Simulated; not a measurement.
Results of a calculation; reference values are marked as such.
Task: Species: Po49+. Configuration: [Ar] 3d10 4s2 4p5. Code: a radial shooting solver on a logarithmic mesh with Libxc functionals. Model: scalar-relativistic Kohn-Sham, BLYP, spin-polarised, spherical densities, finite nucleus; open shells are filled with parallel spins first (spin-orbit coupling, left out, can overturn this in heavy ions); Fermi nuclear charge, rms radius 5.5628 fm. Some entries of the table are withheld. Estimate them.

orbital,occ.,eigenvalue (eV),<r> (bohr)
1s up,1,-95786.92,0.01554
1s down,1,-95785.67,0.01554
2s up,1,-19382.33,0.06532
2s down,1,-19381.65,0.06532
2p up,3,-16918.78,0.05959
2p down,3,-16917.75,0.05959
3s up,1,-6536.473,0.1664
3s down,1,-6535.435,0.1664
3p up,3,-5830.100,0.1680
3p down,3,-5828.927,0.1680
3d up,5,-5154.330,(1)
3d down,5,-5153.229,(2)
4s up,1,-3097.142,0.3329
4s down,1,-3092.242,0.3329
4p up,3,-2833.482,0.3445
4p down,2,-2828.566,0.3445

Result: 
(1) 3d up <r> (bohr): 0.1516
(2) 3d down <r> (bohr): 0.1515

The run behind this took 0.18 s of wall time on one thread (processor not recorded).
